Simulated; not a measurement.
Reactions of BBrFH₃Si, SMILES `B[SiH](F)Br`.

Computed with an electronic-structure code on PBE0-D4/def2-TZVP structures; ΔE is electronic, products minus reactants. CBS: MP2 limit from def2 TZ/QZ plus the TZ coupled-cluster correction, frozen cores. This one scheme is used for every species. Double bonds are as drawn, so ΔE can hold a change between cis and trans. DFT in def2-TZVPP. Elements past krypton have def2 core potentials. For Br, Ge, Sn outer-core shells are correlated without core-valence functions, which leaves a few kJ/mol of doubt a bond. Scalar relativity is left out up to krypton. One conformer a species, not always the lowest. Close contacts that the SMILES don't draw, and that count in the energies: Br···B 2.66 Å in `B[SiH](F)Br`.

```json
{"reaction": "`B[SiH](F)Br` + `N[SiH2][S][GeH3]` → `N[SiH2][SiH](F)Br` + `B[S][GeH3]`", "ωB97M-V (eV)": "-0.39", "CCSD(T)/CBS(def2) (eV)": "-0.40"}
{"reaction": "`B[SiH](F)Br` + H–F → `B[SiH](F)F` + HBr", "ωB97M-V (eV)": "-0.45", "CCSD(T)/CBS(def2) (eV)": "-0.44"}
{"reaction": "`B[SiH](F)Br` + `C=CS[SiH2]C` → `C=C[SiH](F)Br` + `BS[SiH2]C`", "ωB97M-V (eV)": "-1.78", "CCSD(T)/CBS(def2) (eV)": "-1.78"}
{"reaction": "`B[SiH](F)Br` + `[BH2][SnH2][OH]` → `B[SiH](B)F` + `[OH][SnH2][Br]`", "ωB97M-V (eV)": "-0.04", "CCSD(T)/CBS(def2) (eV)": "-0.07"}
{"reaction": "`B[SiH](F)Br` + `C[NH][SnH2][OH]` → `CN[SiH](F)Br` + `[BH2][SnH2][OH]`", "ωB97M-V (eV)": "-0.92", "CCSD(T)/CBS(def2) (eV)": "-0.89"}
{"reaction": "`B[SiH](F)Br` + `OBN[SiH3]` → `F[SiH](Br)N[SiH3]` + `BBO`", "ωB97M-V (eV)": "0.39", "CCSD(T)/CBS(def2) (eV)": "0.37"}
{"reaction": "`B[SiH](F)Br` + `[NH2][AlH][NH2]` → `B[SiH](N)F` + `[NH2][AlH][Br]`", "ωB97M-V (eV)": "-0.50", "CCSD(T)/CBS(def2) (eV)": "-0.52"}
{"reaction": "`B[SiH](F)Br` + `BCl` → `B[SiH](F)BCl` + HBr", "ωB97M-V (eV)": "1.27", "CCSD(T)/CBS(def2) (eV)": "1.22"}
{"reaction": "`B[SiH](F)Br` + `C=C` → `C=C[SiH](F)Br` + BH₃", "ωB97M-V (eV)": "-0.32", "CCSD(T)/CBS(def2) (eV)": "-0.33"}
{"reaction": "`B[SiH](F)Br` + `CC/C=C(/O)F` → `CC[SiH](F)Br` + `B/C=C(/O)F`", "ωB97M-V (eV)": "-1.32", "CCSD(T)/CBS(def2) (eV)": "-1.25"}
```

Largest T1 diagnostic: 0.014, for `B[SiH](F)BCl`.

Wall times of runs on species here (2 to 13 atoms): PBE0-D4/def2-TZVPP single point (28 runs), 0.15 to 19 s each on 2 to 4 threads; wB97M-V/def2-TZVPP single point (28 runs), 0.55 to 60 s each on 2 to 4 threads; PBE0-D4/def2-TZVP relaxation (28 runs), 0.76 s to 3.9 min each on 2 to 4 threads, plus one NVIDIA H100 GPU for 2 of the runs; PBE0-D4/def2-TZVP vibrational analysis (22 runs), 1.2 s to 7 min each on 2 to 4 threads, plus one NVIDIA H100 GPU for one of the runs. They ran on various AMD EPYC, Arm Neoverse and Intel Xeon processors (where recorded). Some hosts and some GPUs were shared, and the program was a development build.
